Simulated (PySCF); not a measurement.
# Finite-field polarisability of Ge⁺ (germanium, charge +1)

[Ar] 3d10 4s2 4p1, 2P determinant. Computed with PySCF 2.14 in aug-cc-pVTZ-PP with one added diffuse shell each of s, d, f type with ECP10MDF (7s5p5d3f, 68 functions), with scalar relativity through the core potential. Frozen: 3s2 3p6 3d10. Energy changes in a uniform field (μhartree):

```csv
axis,F (au),HF,MP2,CCSD,CCSD(T)
x,0.0033,-102.524,-100.763,-99.723,-99.710
x,0.0066,-410.209,-403.173,-399.006,-398.956
y,0.003,-98.831,-97.295,-96.542,-96.553
y,0.006,-395.675,-389.534,-386.514,-386.559
```

By symmetry the remaining axis equals x.

Derive α along x at CCSD(T) from the two fields.

With ΔE = −αF²/2 − γF⁴/24, α = −(16 ΔE(F) − ΔE(2F))/(6F²) = 18.31 bohr³.

And the mean polarisability at each level?

The components xx, yy, zz at CCSD(T) are 18.31, 21.45, 18.31, the third axis being equal by symmetry to one of the two computed. Means: HF 19.87, MP2 19.54, CCSD 19.36, CCSD(T) 19.36 bohr³.
